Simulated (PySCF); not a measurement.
# Computed data sheet: `CC#C[SiH2]/C(Cl)=C\[SiH3]`

Species: C5H9ClSi2.
Numbering: `[CH3:1][C:2]#[C:3][SiH2:4]/[C:5]([Cl:6])=[CH:7]\[SiH3:8]` (hydrogens: H9, H10, H11 on C1; H12, H13 on Si4; H14 on C7; H15, H16, H17 on Si8)

Structural features include: alkyne, C=C double bond, C–Cl bond, Si–H bond and C–Si bond.

PBE0-D3(BJ)/def2-SVP geometry optimisation, gas phase (PySCF):

| Property | Result |
| --- | --- |
| Rotational constants A, B, C | 1.737, 0.666, 0.488 GHz |

CAM-B3LYP/def2-SVPD ground state, ΔSCF and vertical TDDFT (core frozen in the response) (PySCF):

| Property | Result |
| --- | --- |
| Dipole moment | 2.94 D |
| HOMO energy | -8.88 eV |
| LUMO energy | -0.19 eV |
| HOMO–LUMO gap | 8.69 eV |
| Lowest singlet excitation | 5.74 eV (216 nm, f = 0.000) |
| Strongest line among the 10 lowest singlet transitions | S2 at 5.83 eV (213 nm, f = 0.236) |
| Lowest triplet excitation (Tamm–Dancoff) | 3.67 eV |
| Static isotropic polarisability | 128.8 au |
| Vertical ionisation energy | 9.50 eV |
| Electronic spatial extent ⟨r²⟩ about the centre of nuclear charge | 2203 bohr² |

**B97-2/pcSseg-1 ground state and GIAO shieldings, non-relativistic (PySCF)**

| Property | Result |
| --- | --- |
| 13C chemical shifts (computed TMS as zero) by class | 157.5 (C5), 138.8 (C7), 116.5 (C2), 78.6 (C3), 6.6 (C1) ppm |
| 1H chemical shifts (computed TMS as zero) by class | 6.75 (H14), 4.48 (H12/H13), 4.33 (H15/H16/H17), 2.00 (H9/H10/H11) ppm |
| Isotropic shieldings of nuclei other than C and H, by class | 431 (Si4), 435 (Si8), 610 (Cl6) ppm |

Monoisotopic mass (most abundant isotopes): 159.9931 u.

The vertical singlet–triplet gap S1 − T1 is 2.07 eV (TDDFT singlet less Tamm–Dancoff triplet; S1: HOMO−2→LUMO+1, weight 0.63; T1: HOMO→LUMO, weight 0.86). In wavenumbers S1 is 46300 cm⁻¹ (1 eV = 8065.54 cm⁻¹). No computed singlet falls in the visible range (750 to 380 nm, 1.65 to 3.26 eV); S1 lies 2.48 eV above its blue end. The principal polarisabilities are 90.4, 125.9 and 170.1 au; their mean is the isotropic value.

One conformer (not necessarily the lowest) at the PBE0-D3(BJ)/def2-SVP geometry, without solvent or vibrations. NMR classes are plain means over equivalent atoms (diastereotopic ones count apart unless rotation or inversion swaps them), as if these changed places fast; in this geometry the members of some classes differ.

Shape of the structure used: `[CH3:1][C:2]#[C:3][SiH2:4]/[C:5]([Cl:6])=[CH:7]\[SiH3:8]`: C3–Si4–C5–Cl6 179°.

Wall time of the runs with 17 atoms in the input: B97-2/pcSseg-1 NMR shielding, 29 s; PBE0-D3(BJ)/def2-SVP geometry optimisation, 5.1 min; TDDFT CAM-B3LYP/def2-SVPD, 7.6 min. They ran on one thread of Arm Neoverse V2. This isn't a like-for-like benchmark. The hosts were shared with other jobs.
